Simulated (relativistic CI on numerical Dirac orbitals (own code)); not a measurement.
# Energy levels of Bh³²⁺

Computed by Dirac-Coulomb-Breit CI, separate exchange-only KLI orbitals for each configuration, QED by a radiative potential, unscaled Slater integrals (own radial code, finite nucleus).

Configuration list (outside the closed core [Kr] 4d10 4f14): 5s2 5p6 5d7, 5s2 5p6 5d6 5f, 5s2 5p5 5d8, 5s2 5p4 5d9, 5s2 5p6 5d6 6s, 5s2 5p6 5d6 5g, 5s 5p6 5d8, 5s2 5p6 5d5 5f 6s, 5s2 5p6 5d6 6p, 5s2 5p6 5d5 6s2, 5p6 5d9, 5s2 5p6 5d6 6d, 5s2 5p6 5d5 6p2, 5s 5p5 5d9, 5s2 5p6 5d6 7s, 5s 5p6 5d7 6s. Levels of other configurations are missing.

The lowest level is 5s2 5p6 5d7 4F_9/2, with 56 % of that term; Hund's rules for 5s2 5p6 5d7 give 4F with J = 9/2, in agreement.

```csv
No.,Configuration,Term,J,E (cm⁻¹),%,Next component (%),Lifetime (s),jj configuration (%)
1,5s2 5p6 5d7,4F,9/2,0,56,38 2G,,5d5/2^3 (99)
2,5s2 5p6 5d7,2P,3/2,26368,49,28 2D,,5d5/2^3 (99)
3,5s2 5p6 5d7,2D,5/2,45229,51,23 4P,8.81e-01,5d5/2^3 (98)
4,5s2 5p6 5d7,4F,7/2,218582,84,15 2G,3.69e-06,5d3/2^3 5d5/2^4 (99)
5,5s2 5p6 5d7,4F,9/2,237207,38,37 2H,6.34e-06,5d3/2^3 5d5/2^4 (99)
6,5s2 5p6 5d7,4P,3/2,239825,37,31 2D,4.05e-06,5d3/2^3 5d5/2^4 (100)
7,5s2 5p6 5d7,4P,5/2,245373,57,20 4F,6.84e-06,5d3/2^3 5d5/2^4 (99)
8,5s2 5p6 5d7,4P,1/2,248120,50,50 2P,5.41e-06,5d3/2^3 5d5/2^4 (100)
9,5s2 5p6 5d7,2H,11/2,259828,100,,7.09e-05,5d3/2^3 5d5/2^4 (100)
10,5s2 5p6 5d7,2F,7/2,272632,58,39 2G,2.89e-05,5d3/2^3 5d5/2^4 (99)
11,5s2 5p6 5d7,2F,5/2,279420,58,34 2D,1.48e-05,5d3/2^3 5d5/2^4 (99)
12,5s2 5p6 5d7,2D,3/2,322386,89,6 2P,1.02e-05,5d3/2^3 5d5/2^4 (99)
13,5s2 5p6 5d7,4F,5/2,455325,66,29 2D,1.99e-06,5d3/2^2 5d5/2^5 (99)
14,5s2 5p6 5d7,4P,3/2,463609,37,36 4F,2.40e-06,5d3/2^2 5d5/2^5 (99)
15,5s2 5p6 5d7,2P,1/2,477502,50,50 4P,3.12e-06,5d3/2^2 5d5/2^5 (100)
16,5s2 5p6 5d7,2H,9/2,481188,57,37 2G,3.76e-06,5d3/2^2 5d5/2^5 (100)
17,5s2 5p6 5d7,2G,7/2,485351,46,40 2F,3.70e-06,5d3/2^2 5d5/2^5 (98)
18,5s2 5p6 5d7,2D,5/2,541921,66,22 2F,2.92e-06,5d3/2^2 5d5/2^5 (99)
19,5s2 5p6 5d7,2D,3/2,709222,51,27 4F,1.47e-06,5d3/2 5d5/2^6 (99)
20,5s2 5p5 5d8,4G°,11/2,1424413,85,10 2H°,7.68e-11,5p3/2^3 5d5/2^4 (93)
21,5s2 5p5 5d8,4F°,9/2,1427943,33,20 2G°,3.41e-11,5p3/2^3 5d5/2^4 (56)
22,5s2 5p5 5d8,2D°,5/2,1432990,48,16 2F°,3.46e-11,5p3/2^3 5d5/2^4 (85)
23,5s2 5p5 5d8,2P°,1/2,1443434,35,20 2S°,1.80e-11,5p3/2^3 5d5/2^4 (64)
24,5s2 5p6 5d6 5f,2F°,7/2,1443770,14,13 4F°,3.91e-11,5d5/2^2 5f5/2 (68)
25,5s2 5p5 5d8,2F°,7/2,1449846,48,37 4D°,4.62e-11,5p3/2^3 5d5/2^4 (90)
26,5s2 5p6 5d6 5f,2H°,9/2,1457031,17,17 4G°,3.57e-11,5d5/2^2 5f5/2 (63)
27,5s2 5p6 5d6 5f,4H°,11/2,1460795,22,19 4G°,5.42e-10,5d5/2^2 5f5/2 (89)
28,5s2 5p5 5d8,2P°,3/2,1463160,13,13 5s2 5p6 5d6 5f 4D°,4.93e-11,5d5/2^2 5f5/2 (59)
29,5s2 5p6 5d6 5f,4D°,5/2,1469009,19,16 4F°,3.10e-10,5d5/2^2 5f5/2 (83)
30,5s2 5p6 5d6 5f,4D°,3/2,1474868,23,15 4P°,4.01e-10,5d5/2^2 5f5/2 (95)
31,5s2 5p6 5d6 5f,4D°,1/2,1479370,49,27 2P°,7.12e-11,5d5/2^2 5f5/2 (75)
32,5s2 5p6 5d6 5f,4F°,5/2,1480404,20,18 2F°,8.53e-10,5d5/2^2 5f5/2 (91)
33,5s2 5p6 5d6 5f,4H°,13/2,1484521,23,18 2I°,4.80e-08,5d5/2^2 5f5/2 (82)
34,5s2 5p6 5d6 5f,2G°,9/2,1497843,21,20 2H°,1.95e-10,5d5/2^2 5f5/2 (93)
35,5s2 5p6 5d6 5f,2G°,7/2,1501947,22,16 2F°,2.97e-11,5d5/2^2 5f5/2 (69)
36,5s2 5p6 5d6 5f,4F°,7/2,1508658,18,13 4D°,1.45e-11,5d5/2^2 5f5/2 (44)
37,5s2 5p6 5d6 5f,2D°,3/2,1516409,21,17 4F°,2.45e-11,5d5/2^2 5f7/2 (41)
38,5s2 5p6 5d6 5f,4H°,13/2,1525422,34,25 2I°,1.52e-07,5d5/2^2 5f7/2 (81)
39,5s2 5p5 5d8,2D°,5/2,1529748,35,10 2F°,1.58e-11,5p3/2^3 5d5/2^4 (63)
40,5s2 5p6 5d6 5f,4I°,15/2,1533561,42,29 6H°,,5d5/2^2 5f7/2 (98)
41,5s2 5p5 5d8,2P°,3/2,1537469,46,14 4D°,1.62e-11,5p3/2^3 5d5/2^4 (83)
42,5s2 5p6 5d6 5f,4F°,7/2,1543763,20,18 4D°,4.75e-12,5d5/2^2 5f7/2 (57)
43,5s2 5p6 5d6 5f,2F°,5/2,1545929,31,23 4G°,4.24e-11,5d5/2^2 5f5/2 (76)
44,5s2 5p6 5d6 5f,4G°,11/2,1555137,38,20 2H°,2.58e-09,5d5/2^2 5f7/2 (94)
45,5s2 5p6 5d6 5f,4F°,9/2,1559463,32,24 2G°,2.25e-10,5d5/2^2 5f7/2 (94)
46,5s2 5p6 5d6 5f,4F°,9/2,1568544,18,18 2G°,3.79e-12,5d5/2^2 5f7/2 (61)
47,5s2 5p6 5d6 5f,4D°,3/2,1585132,28,18 2D°,4.24e-12,5d5/2^2 5f7/2 (49)
48,5s2 5p6 5d6 5f,4G°,11/2,1587302,16,16 2H°,3.28e-12,5d5/2^2 5f7/2 (59)
49,5s2 5p6 5d6 5f,4P°,1/2,1591156,28,24 4D°,3.86e-12,5d5/2^2 5f7/2 (55)
50,5s2 5p6 5d6 5f,2F°,5/2,1601747,20,17 4F°,4.32e-12,5d5/2^2 5f7/2 (57)
51,5s2 5p6 5d6 5f,2D°,3/2,1614766,20,14 4P°,3.84e-12,5d5/2^2 5f7/2 (66)
52,5s2 5p6 5d6 5f,2F°,7/2,1620819,28,22 4D°,7.83e-10,5d5/2^2 5f7/2 (90)
53,5s2 5p6 5d6 5f,2F°,5/2,1625965,22,17 4G°,3.71e-12,5d5/2^2 5f7/2 (60)
54,5s2 5p6 5d6 5f,4F°,7/2,1631283,20,16 4G°,3.57e-12,5d5/2^2 5f7/2 (58)
55,5s2 5p5 5d8,4F°,7/2,1646148,19,17 5s2 5p6 5d6 5f 6G°,6.17e-11,5d3/2^3 5d5/2^3 5f5/2 (57)
56,5s2 5p5 5d8,4D°,5/2,1648583,20,13 5s2 5p6 5d6 5f 4D°,2.18e-11,5d3/2^3 5d5/2^3 5f5/2 (52)
57,5s2 5p5 5d8,4G°,9/2,1651512,37,19 2G°,4.72e-11,5p3/2^3 5d3/2^3 5d5/2^5 (67)
58,5s2 5p5 5d8,4D°,3/2,1657144,20,14 2D°,4.30e-11,5d3/2^3 5d5/2^3 5f5/2 (51)
59,5s2 5p5 5d8,4D°,7/2,1660656,15,15 2F°,3.62e-11,5p3/2^3 5d3/2^3 5d5/2^5 (52)
60,5s2 5p5 5d8,2S°,1/2,1661376,18,14 5s2 5p6 5d6 5f 4P°,1.92e-11,5p3/2^3 5d3/2^3 5d5/2^5 (54)
61,5s2 5p6 5d6 5f,6G°,9/2,1664053,18,17 4I°,6.53e-11,5d3/2^3 5d5/2^3 5f5/2 (71)
62,5s2 5p5 5d8,2D°,3/2,1664100,13,11 5s2 5p6 5d6 5f 6G°,4.83e-11,5d3/2^3 5d5/2^3 5f5/2 (58)
63,5s2 5p6 5d6 5f,6D°,1/2,1667622,40,15 4P°,7.58e-11,5d3/2^3 5d5/2^3 5f5/2 (68)
64,5s2 5p6 5d6 5f,4H°,7/2,1672204,18,13 4F°,1.10e-10,5d3/2^3 5d5/2^3 5f5/2 (78)
65,5s2 5p6 5d6 5f,4I°,11/2,1673214,33,19 4H°,3.39e-10,5d3/2^3 5d5/2^3 5f5/2 (92)
66,5s2 5p5 5d8,4P°,5/2,1676287,16,13 5s2 5p6 5d6 5f 4D°,3.97e-11,5p3/2^3 5d3/2^3 5d5/2^5 (44)
67,5s2 5p6 5d6 5f,4F°,9/2,1678406,22,16 2G°,2.70e-10,5d3/2^3 5d5/2^3 5f5/2 (90)
68,5s2 5p6 5d6 5f,4D°,3/2,1682380,14,13 5s2 5p5 5d8 4S°,3.03e-11,5d3/2^3 5d5/2^3 5f5/2 (59)
69,5s2 5p6 5d6 5f,2D°,5/2,1683912,20,15 5s2 5p5 5d8 2F°,5.46e-11,5d3/2^3 5d5/2^3 5f5/2 (61)
70,5s2 5p6 5d6 5f,4I°,13/2,1684884,23,23 4K°,4.65e-08,5d3/2^3 5d5/2^3 5f5/2 (91)
```

Energies count from the lowest computed level; ° marks odd parity; lifetimes are radiative, by E1, M1, E2, M2 decay to levels of this space only; some are left blank where a channel outside the calculation adds to the decay or the decay crosses a small, uncertain gap. Filled j subshells are mostly left out of the jj labels.

The mean weight of the leading LS term, summed over parents, in these 70 levels is 35 %, and that of the leading jj configuration (from the same eigenvectors) 78 %, so jj coupling describes them better and the LS labels are nominal.

At this charge energies of transitions that change n are usually good to better than 1 %, and those within a shell (Δn = 0) to a few per cent. Terms inside the open d or f shell come out 10 to 20 % too wide with unscaled integrals.

LS names give the leading component of a level, which can be under half, so a name can repeat, a term be missing and a line seem to break the LS rules.

The calculation behind this took 3.4 s on one thread (processor not recorded).
